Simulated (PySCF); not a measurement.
Cl3Sb, charge -1, doublet, at a GFN2-xTB geometry (a state made from the parent by changing its charge; the spin is typed, not shown lowest) (all electrons, no relativity) (in this run its highest filled SCF level lies above zero, so its values depend strongly on the basis, on diffuse functions most of all). Base run: CAMB3LYP/STO-3G run with PySCF.

Geometry (Å):
```xyz
4

Sb    -0.0085    -0.3966     0.0301
Cl    -2.6489    -0.3378     0.0445
Cl     0.0427     1.9814    -0.1502
Cl     2.6319    -0.4538     0.0155
```
Charge -1, spin multiplicity 2.
Orbitals are unrestricted.
All else is at PySCF's defaults.
Base energy -7619.23757 Eh.

Variants of this job, named by their change:

```csv
change,ΔE vs base (eV),<S^2>,SCF cycles
base,0.00,0.752,9
charge = -1; multiplicity = 6,10.45,8.750,14
charge = -2; multiplicity = 1,6.17,0.000,7
charge = 0; multiplicity = 3,1.30,2.019,10
charge = -1; multiplicity = 4,4.13,3.755,10
charge = 0; multiplicity = 3; reference = restricted open-shell,1.37,2.000,9
charge = -1; multiplicity = 6; reference = restricted open-shell,10.45,8.750,18
charge = 1; multiplicity = 2; reference = restricted open-shell,?,0.750,9
reference = restricted open-shell,0.01,0.750,8
charge = 1; multiplicity = 2,?,?,13
charge = 0; multiplicity = 1,1.68,0.000,9
```

Question: What belongs in the gaps?

Answer: 
- charge = 1; multiplicity = 2; reference = restricted open-shell, ΔE vs base (eV): 9.42
- charge = 1; multiplicity = 2, ΔE vs base (eV): 9.29
- charge = 1; multiplicity = 2, <S^2>: 0.791

Open shells are given as the SCF converged; they aren't shown to be the lowest states, and a large step between rows can be another state.

All states are at the same geometry, so the differences are vertical. Another spin state of an ion may lie lower. Anions depend strongly on diffuse functions, and one that lies above the neutral species isn't bound at this level. A row whose <S^2> is well above S(S+1) is a mixture of spin states.
